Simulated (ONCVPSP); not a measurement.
**Pseudopotential generation for Np (Z = 93): ONCV, BLYP, scalar-relativistic.**

The input file (ONCVPSP 4.0.1):

```
# ATOM AND REFERENCE CONFIGURATION
# atsym  z   nc   nv     iexc    psfile
  Np 93.00   13    5  -106131      upf
#
#   n    l    f
    1    0    2.00
    2    0    2.00
    2    1    6.00
    3    0    2.00
    3    1    6.00
    3    2   10.00
    4    0    2.00
    4    1    6.00
    4    2   10.00
    4    3   14.00
    5    0    2.00
    5    1    6.00
    5    2   10.00
    5    3    4.00
    6    0    2.00
    6    1    6.00
    6    2    1.00
    7    0    2.00
#
# PSEUDOPOTENTIAL AND OPTIMIZATION
# lmax
    3
#
#   l,   rc,      ep,       ncon, nbas, qcut
    0    2.45    0.00    5    8    4.70
    1    3.05    0.00    4    8    3.60
    2    3.00    0.00    5    8    2.70
    3    1.80    0.00    3    8    8.40
#
# LOCAL POTENTIAL
# lloc, lpopt,  rc(5),   dvloc0
    4    4    1.20    0.00
#
# VANDERBILT-KLEINMAN-BYLANDER PROJECTORs
# l, nproj, debl
    0    2    3.40
    1    1    3.90
    2    2    3.60
    3    2    2.00
#
# MODEL CORE CHARGE
# icmod, fcfact, rcfact
    1    0.45    0.00
#
# LOG DERIVATIVE ANALYSIS
# epsh1, epsh2, depsh
   -3.00    5.00    0.02
#
# OUTPUT GRID
# rlmax, drl
    6.00    0.01
#
# TEST CONFIGURATIONS
# ncnf
    4
# nvcnf
#   n    l    f
    5
    5    3    4.00
    6    0    2.00
    6    1    6.00
    6    2    1.00
    7    0    1.00
#
    5
    5    3    4.00
    6    0    2.00
    6    1    6.00
    6    2    1.00
    7    0    0.00
#
    5
    5    3    4.00
    6    0    2.00
    6    1    6.00
    6    2    0.00
    7    0    0.00
#
    5
    5    3    4.00
    6    0    1.00
    6    1    6.00
    6    2    1.00
    7    0    2.00
#
```

Command:

```bash
oncvpsp.x < Np.dat > Np.out
```

Output (shortened: citation, most of the input echo, consistency checks and plot data are left out):

```
ONCVPSP  (Optimized Norm-Conservinng Vanderbilt PSeudopotential)
scalar-relativistic version 4.0.1

#   n    l    f        energy (Ha)
    1    0    2.00    -4.3819877E+03
    2    0    2.00    -8.2274210E+02
    2    1    6.00    -6.8037370E+02
    3    0    2.00    -2.0848817E+02
    3    1    6.00    -1.6910176E+02
    3    2   10.00    -1.3564218E+02
    4    0    2.00    -5.3495779E+01
    4    1    6.00    -4.0645003E+01
    4    2   10.00    -2.7953981E+01
    4    3   14.00    -1.4572282E+01
    5    0    2.00    -1.1973176E+01
    5    1    6.00    -7.9774972E+00
    5    2   10.00    -3.8353738E+00
    5    3    4.00    -1.4806868E-01
    6    0    2.00    -1.8287073E+00
    6    1    6.00    -8.7348224E-01
    6    2    1.00    -7.7458658E-02
    7    0    2.00    -1.5338561E-01

Reference configufation results
  iterations    33
  all-electron total energy (Ha)   -2.87686091D+04

Begin loop to  construct optimized pseudo wave functions
and semi-local pseudopoentials for all angular momenta

Calculating optimized projector #   1

 for l=   0

    Fraction of norm inside rc  0.973575
    Optimizing pswf for qcut=   4.69 a_B^-1,  ecut=  11.02 Ha
    Residual kinetic energy error=  2.13D-04 Ha

    Energy error per electron        Cutoff
         Ha          eV             Ha
         0.01000     0.27211        7.13
         0.00100     0.02721        9.48
         0.00010     0.00272       16.66
         0.00001     0.00027       28.15

Calculating optimized projector #   2

 for l=   0

    Fraction of norm inside rc  0.098843
    Optimizing pswf for qcut=   4.69 a_B^-1,  ecut=  11.02 Ha
    Residual kinetic energy error=  1.38D-04 Ha

    Energy error per electron        Cutoff
         Ha          eV             Ha
         0.01000     0.27211        5.64
         0.00100     0.02721        8.91
         0.00010     0.00272       11.89
         0.00001     0.00027       28.69

Calculating optimized projector #   1

 for l=   1

    Fraction of norm inside rc  0.965541
    Optimizing pswf for qcut=   3.61 a_B^-1,  ecut=   6.50 Ha
    Residual kinetic energy error=  2.10D-05 Ha

    Energy error per electron        Cutoff
         Ha          eV             Ha
         0.01000     0.27211        3.80
         0.00100     0.02721        4.91
         0.00010     0.00272        5.87
         0.00001     0.00027        8.19

   Wellstate for l =  2  n = 10
     eigenvalue =   3.5225
     asymptotic potential =   4.0225
     half-point radius =  5.5232

Calculating optimized projector #   1

 for l=   2

    Fraction of norm inside rc  0.510434
    Optimizing pswf for qcut=   2.69 a_B^-1,  ecut=   3.63 Ha
    Residual kinetic energy error=  6.95D-03 Ha

    Energy error per electron        Cutoff
         Ha          eV             Ha
         0.01000     0.27211        3.39
         0.00100     0.02721        5.97
         0.00010     0.00272       18.40
         0.00001     0.00027       22.89

Calculating optimized projector #   2

 for l=   2

    Fraction of norm inside rc  0.146476
    Optimizing pswf for qcut=   2.69 a_B^-1,  ecut=   3.63 Ha
    Residual kinetic energy error=  9.13D-01 Ha

    Energy error per electron        Cutoff
         Ha          eV             Ha
         0.01000     0.27211        5.97
         0.00100     0.02721        7.39
         0.00010     0.00272       12.10
         0.00001     0.00027       22.44

   Wellstate for l =  3  n =  7
     eigenvalue =   1.8519
     asymptotic potential =   2.3519
     half-point radius =  4.2041

Calculating optimized projector #   1

 for l=   3

    Fraction of norm inside rc  0.779618
    Optimizing pswf for qcut=   8.40 a_B^-1,  ecut=  35.30 Ha
    Residual kinetic energy error=  3.34D-05 Ha

    Energy error per electron        Cutoff
         Ha          eV             Ha
         0.01000     0.27211       25.93
         0.00100     0.02721       30.12
         0.00010     0.00272       33.79
         0.00001     0.00027       84.87

Calculating optimized projector #   2

 for l=   3

    Fraction of norm inside rc  0.095393
    Optimizing pswf for qcut=   8.40 a_B^-1,  ecut=  35.30 Ha
    Residual kinetic energy error=  9.70D-05 Ha

    Energy error per electron        Cutoff
         Ha          eV             Ha
         0.01000     0.27211       26.11
         0.00100     0.02721       31.12
         0.00010     0.00272       35.43
         0.00001     0.00027       89.72

Construct Vanderbilt / Kleinmman-Bylander projectors

B matrix Hermiticity error, ll=   0
   1   2    1.6803E-04

  Orthonormal projector coefficients  1.0736E+01  1.4851E+00

B matrix Hermiticity error, ll=   2
   1   2   -1.2400E-04

  Orthonormal projector coefficients  6.4709E+00  8.8236E-01

B matrix Hermiticity error, ll=   3
   1   2   -2.9574E-04

  Orthonormal projector coefficients -2.7661E+00 -1.4431E+00

Model core correction analysis
  based on d2Exc/dn_idn_j

d2excae - all-electron derivatives

   -1.441086D-02   -1.505642D-02   -1.189066D-02   -4.276399D-03
   -1.835044D-03
   -1.505667D-02   -2.116888D-02   -1.706728D-02   -4.779819D-03
   -1.602252D-03
   -1.189140D-02   -1.706682D-02   -1.851108D-02   -8.335903D-03
   -2.679297D-03
   -4.270724D-03   -4.775854D-03   -8.321009D-03   -7.491045D-03
   -3.824706D-03
   -1.824822D-03   -1.596966D-03   -2.656400D-03   -3.798173D-03
   -2.769685D-03

d2excps - pseudofunction derivatives with no core correction

   -2.833499D-02   -2.581949D-02   -1.886342D-02   -5.121824D-03
   -2.733601D-03
   -2.581981D-02   -2.804111D-02   -2.061321D-02   -5.577887D-03
   -2.298384D-03
   -1.886450D-02   -2.061300D-02   -1.975801D-02   -8.790588D-03
   -3.053492D-03
   -5.116295D-03   -5.574056D-03   -8.776102D-03   -7.875317D-03
   -3.908505D-03
   -2.723749D-03   -2.293201D-03   -3.031191D-03   -3.882663D-03
   -2.877020D-03

rms 2nd derivative error    4.910810E-03

Polynomial model core charge

d2excps - pseudofunction derivatives with core correction

   -1.740546D-02   -1.692779D-02   -1.413980D-02   -4.776568D-03
   -1.908509D-03
   -1.692814D-02   -1.819822D-02   -1.581935D-02   -5.141023D-03
   -1.418826D-03
   -1.414061D-02   -1.581888D-02   -1.686757D-02   -8.355285D-03
   -2.687238D-03
   -4.770891D-03   -5.137044D-03   -8.340352D-03   -7.708185D-03
   -3.877219D-03
   -1.898285D-03   -1.413529D-03   -2.664320D-03   -3.850675D-03
   -2.770035D-03

rms 2nd derivative error    1.290320E-03

Pseudoatom total energy  -61.385013

Diagnostic tests using Vanderbilt-Kleinman-Bylander pseudopotentials
  1 or more projectors used as specified by nproj input data

   l    rcore       rmatch      e in        delta e   norm test  slope test

   0   2.4631284   2.5379143  -1.8287073  -0.0000012   1.0000902   1.0000791
   0   2.4631284   2.5379143  -0.1533856   0.0000012   1.0000202   1.0000141

   1   3.0550221   3.1477791  -0.8734822   0.0000001   1.0000008   0.9999981

   2   3.0006850   3.0917923  -0.0774587   0.0000001   1.0000125   1.0000144
   2   3.0006850   3.0917923   3.5225413   0.0000020   1.0001769   1.0001769

   3   1.8046461   1.8594391  -0.1480687  -0.0000774   1.0001011   0.9999700
   3   1.8046461   1.8594391   1.8519313  -0.0000849   1.0004202   1.0004202

 Testing for bound ghosts
   n   l    E NL Schr. Eq   E Basis Diag.   E Cutoff

   1   0       -1.828709       -1.828704     43.73
       0                       -1.201358     43.73  WARNING - GHOST(-)
   2   0       -0.153384       -0.140868     43.73

   2   1       -0.873482       -0.873457     24.10

   3   2       -0.077459       -0.075694     38.20

   4   3       -0.148146       -0.146829    119.44

 Testing for highly-localized positive-energy ghosts
       l    <radius>/rc     E Basis Diag.   E Cutoff

       1        0.243091       -0.555274     24.10  WARNING - GHOST(+)

       2        0.952502        5.482350     38.20  WARNING - GHOST(+)

Test configuration 0

   n   l     f        eae           eps        diff
   1   0  2.0000-4381.98765396
   2   0  2.0000 -822.74210206
   2   1  6.0000 -680.37370183
   3   0  2.0000 -208.48816782
   3   1  6.0000 -169.10175709
   3   2 10.0000 -135.64218246
   4   0  2.0000  -53.49577918
   4   1  6.0000  -40.64500337
   4   2 10.0000  -27.95398124
   4   3 14.0000  -14.57228193
   5   0  2.0000  -11.97317638
   5   1  6.0000   -7.97749722
   5   2 10.0000   -3.83537384
   5   3  4.0000   -0.14806868   -0.14814612   -7.74D-05
   6   0  2.0000   -1.82870735   -1.82870859   -1.24D-06
   6   1  6.0000   -0.87348224   -0.87348218    6.01D-08
   6   2  1.0000   -0.07745866   -0.07745859    6.81D-08
   7   0  2.0000   -0.15338561   -0.15338443    1.18D-06

    Total energies and differences
      AE_ref= -2.87686091D+04  AE_tst= -2.87686091D+04  dif=  0.00D+00
      PS_ref= -6.13850126D+01  PS_tst= -6.13850126D+01  dif=  7.58D-12
      PSP excitation error= -7.58D-12

Test configuration 1

   n   l     f        eae           eps        diff
   1   0  2.0000-4382.21646839
   2   0  2.0000 -822.96994329
   2   1  6.0000 -680.60156043
   3   0  2.0000 -208.71561604
   3   1  6.0000 -169.32920614
   3   2 10.0000 -135.86961455
   4   0  2.0000  -53.72331903
   4   1  6.0000  -40.87254586
   4   2 10.0000  -28.18150547
   4   3 14.0000  -14.79976378
   5   0  2.0000  -12.20063818
   5   1  6.0000   -8.20500427
   5   2 10.0000   -4.06293774
   5   3  4.0000   -0.37503898   -0.37519004   -1.51D-04
   6   0  2.0000   -2.05683945   -2.05691382   -7.44D-05
   6   1  6.0000   -1.10102492   -1.10082980    1.95D-04
   6   2  1.0000   -0.28658290   -0.28649272    9.02D-05
   7   0  1.0000   -0.34686291   -0.34687657   -1.37D-05

    Total energies and differences
      AE_ref= -2.87686091D+04  AE_tst= -2.87683613D+04  dif=  2.48D-01
      PS_ref= -6.13850126D+01  PS_tst= -6.11370926D+01  dif=  2.48D-01
      PSP excitation error= -1.56D-04

Test configuration 2

   n   l     f        eae           eps        diff
   1   0  2.0000-4382.48218172
   2   0  2.0000 -823.23430008
   2   1  6.0000 -680.86594056
   3   0  2.0000 -208.97928425
   3   1  6.0000 -169.59287198
   3   2 10.0000 -136.13327621
   4   0  2.0000  -53.98704961
   4   1  6.0000  -41.13627074
   4   2 10.0000  -28.44520009
   4   3 14.0000  -15.06338908
   5   0  2.0000  -12.46408246
   5   1  6.0000   -8.46846532
   5   2 10.0000   -4.32640798
   5   3  4.0000   -0.63673890   -0.63653562    2.03D-04
   6   0  2.0000   -2.32031183   -2.32006780    2.44D-04
   6   1  6.0000   -1.36227695   -1.36162107    6.56D-04
   6   2  1.0000   -0.52489171   -0.52461867    2.73D-04

    Total energies and differences
      AE_ref= -2.87686091D+04  AE_tst= -2.87679085D+04  dif=  7.01D-01
      PS_ref= -6.13850126D+01  PS_tst= -6.06840244D+01  dif=  7.01D-01
      PSP excitation error= -4.02D-04

Test configuration 3

psatom: WARNING lschvkbb convergence error n,l,iter=   3   2   4
ea(ii),et,emin,emax -8.484004E-02 -9.332405E-02 -9.332405E-02 -9.332405E-02
run_config: WARNING for fully non-local PS atom, stg. 1
 WARNING no output for configuration 4

Test configuration 4

   n   l     f        eae           eps        diff
   1   0  2.0000-4382.43027792
   2   0  2.0000 -823.17526550
   2   1  6.0000 -680.80703797
   3   0  2.0000 -208.91581932
   3   1  6.0000 -169.52937720
   3   2 10.0000 -136.06986618
   4   0  2.0000  -53.92348686
   4   1  6.0000  -41.07260266
   4   2 10.0000  -28.38131859
   4   3 14.0000  -14.99906596
   5   0  2.0000  -12.39701376
   5   1  6.0000   -8.40060022
   5   2 10.0000   -4.25543683
   5   3  4.0000   -0.53747943   -0.52408496    1.34D-02
   6   0  1.0000   -2.21569094   -2.20593409    9.76D-03
   6   1  6.0000   -1.23287944   -1.22917573    3.70D-03
   6   2  1.0000   -0.35826509   -0.35617047    2.09D-03
   7   0  2.0000   -0.38849539   -0.38806595    4.29D-04

    Total energies and differences
      AE_ref= -2.87686091D+04  AE_tst= -2.87665947D+04  dif=  2.01D+00
      PS_ref= -6.13850126D+01  PS_tst= -5.93730195D+01  dif=  2.01D+00
      PSP excitation error=  2.32D-03
```

Note: ghosts flagged at negative energy: s at -32.7 eV, p at -15.1 eV; GHOST(+) flagged for d at 149.2 eV. A true bound ghost makes a file unfit for plane-wave use.

The run took about 8 s on one core of a shared server CPU.
